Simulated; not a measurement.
Neutral seaborgium inside a hard spherical wall (all orbitals vanish at R), configuration held at [Rn] 5f14 6d4 7s2 and not refilled when levels cross. Method: scalar-relativistic Kohn-Sham, PBE, spin-polarised, spherical densities, finite nucleus; open shells are filled with parallel spins first (spin-orbit coupling, left out, can overturn this in heavy ions); Fermi nuclear charge, rms radius 5.97 fm (estimated from 0.836 A^(1/3) + 0.57 fm); computed with a radial shooting solver on a logarithmic mesh with Libxc functionals. Eigenvalues in eV for spin up, with the zero of energy where the potential of the charges vanishes at infinity; a dash marks a level that is unbound or too diffuse for the functional's potential to be trusted. A positive occupied level is held by the wall or, in an anion where self-interaction has pushed it up, behind a barrier. The pressure on the wall is -dE/dV.

R (bohr)	E (hartree)	kinetic (hartree)	e(6p)	e(5f)	e(7s)	e(6d)	e(7p, empty)	e(7d, empty)	pressure (GPa)
free	-40454.4717	51249.334	-40.715	-29.551	-7.459	-4.385	-1.417	-	0
20	-40454.4717	51249.334	-40.715	-29.551	-7.459	-4.385	-1.417	-	< 0.0001
15	-40454.4717	51249.334	-40.715	-29.551	-7.459	-4.385	-1.413	1.247	< 0.0001
12	-40454.4717	51249.335	-40.712	-29.547	-7.457	-4.382	-1.381	1.878	0.000559
8	-40454.4678	51249.372	-40.501	-29.331	-7.297	-4.198	-0.815	4.978	0.180
6	-40454.4235	51249.679	-39.340	-28.115	-6.316	-3.173	1.357	11.179	3.95
5	-40454.2984	51250.374	-37.419	-26.054	-4.358	-1.382	5.060	19.158	21.1
3.5	-40453.0967	51255.766	-29.211	-16.764	8.693	7.993	26.966	55.436	397
3	-40451.4089	51262.984	-22.526	-9.060	23.506	17.023	49.590	87.420	1350
1.5	-40366.3964	51577.233	148.40	125.70	436.18	246.66	553.08	669.09	277000

Time and hardware: 10 timed runs behind this took 0.34 to 0.43 s of wall time each (median 0.4 s), on one thread (processor not recorded).
